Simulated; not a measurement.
`C=C1[SiH2][Se]1`. Charge 0, multiplicity 1.

Cartesian coordinates in Å:
```
C -1.340 0.333 0.828
C -0.130 0.187 0.318
Si 1.046 -0.432 -0.910
Se 1.633 0.817 0.867
H -1.531 0.896 1.735
H -2.194 -0.120 0.335
H 1.416 -1.865 -0.918
H 1.100 0.183 -2.254
```

(1) What are the harmonic wavenumbers in cm⁻¹ at PBE0-D4/def2-TZVP (finite differences of forces, unscaled)? (An estimate is asked.)

(2) Is this a minimum?

(3) Give the ideal-gas thermochemistry at 298.15 K and 1 bar (rigid rotor, harmonic oscillator; point group Cs, symmetry number 1).

## Answers

(1) Computed: 259, 280, 390, 508, 535, 593, 660, 678, 693, 917, 952, 1053, 1430, 1711, 2246, 2263, 3143, 3227.

(2) Yes, all 18 modes are real.

(3) Zero-point energy 128.8 kJ/mol; H(298) − E = 144.8 kJ/mol; entropy 311.7 J/(mol·K), of which translation 170.0, rotation 111.4, vibration 30.2; G(298) − E = 51.9 kJ/mol.

Wall-clock times of runs on this molecule (8 atoms): PBE0-D4/def2-TZVP relaxation, 46 s; PBE0-D4/def2-TZVP vibrational analysis, 3.5 min. They ran on 2 threads of Arm Neoverse V1. The hosts were shared, and the program was a development build.
